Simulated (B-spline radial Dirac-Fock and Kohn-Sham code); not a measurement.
**EELS cross sections of the Bk N5 (4d5/2) edge**

System: neutral berkelium, 1s2 2s2 2p6 3s2 3p6 3d10 4s2 4p6 4d10 4f14 5s2 5p6 5d10 5f9 6s2 6p6 7s2. Model: the first Born approximation with generalised oscillator strengths from a Dirac-Hartree-Slater potential (longitudinal and transverse terms; continuum final states only, so no white lines or fine structure). Program: a radial B-spline solver. The edge is taken at 898.0 eV (tabulated value).

Partial cross sections σ(β, Δ) in barn, integrated over a window Δ above the edge and up to the collection semi-angle β, for parallel illumination:

```csv
E₀ (kV),β (mrad),Δ = 25 eV,Δ = 50 eV,Δ = 100 eV,Δ = 200 eV,Δ = 300 eV
60,5,24.0,57.3,119,221,296
60,10,68.6,165,347,657,894
60,20,142,341,732,1440,2010
80,5,30.0,71.8,150,278,374
100,5,34.9,83.7,175,327,441
120,5,38.9,93.6,197,368,499
120,20,133,319,691,1390,1970
120,100,218,498,1100,2470,3730
200,10,?,?,?,?,?
200,20,122,292,637,1310,1880
200,50,160,369,814,1800,2680
200,100,171,391,864,1930,2900
300,20,116,276,604,1260,1830
300,100,146,337,742,1640,2470
```

Q: Give the row for 200 kV and 10 mrad.

A: 86.3 b for 25 eV, 209 b for 50 eV, 448 b for 100 eV, 879 b for 200 eV, 1230 b for 300 eV.

Values without a named source are computed, but for edge energies of neutral atoms, which are taken from tables.
